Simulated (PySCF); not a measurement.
Ac⁶⁷⁺: ionisation energy

Ac⁶⁷⁺ [Ar] 3d4 [3d3/2^4, M_J = 0] → Ac⁶⁸⁺ [Ar] 3d3 [3d3/2^3, M_J = 3/2], as a difference of total energies. Calculation: PySCF 2.14, in an uncontracted even-tempered set (15 s from 23 bohr⁻², ratio 2.8; 13 p from 30 bohr⁻², ratio 2.8; 8 d from 30 bohr⁻², ratio 2.8; 3 f from 98 bohr⁻², ratio 3); the two-component X2C-1e Hamiltonian. Correlated levels: [Ne] frozen; the 72 highest virtual spinors dropped. "Screened" scales the spin-orbit matrix elements by Boettger's factors to mimic the two-electron term; Breit and QED terms are absent.

```tsv
method	ionisation energy (eV)
GHF (spin-free)	7864.6
GMP2 (spin-free)	7864.6
GHF (screened spin-orbit)	7956.4
GMP2 (screened spin-orbit)	7957.3
```

Breit and QED terms and the two-electron picture change are absent.

The spin-free rows relax to the high-spin LS determinant and lack the spin-orbit shift.

The labels give the starting determinants; with spin-orbit coupling the two ends relaxed to ⟨J²⟩ = 0.00, ⟨L²⟩ = 2.54, ⟨S²⟩ = 2.54 and ⟨J²⟩ = 3.75, ⟨L²⟩ = 7.52, ⟨S²⟩ = 2.12.

For comparison: 7950 ± 40 eV (theoretical estimate listed by NIST; NIST Atomic Spectra Database, ionization energies).
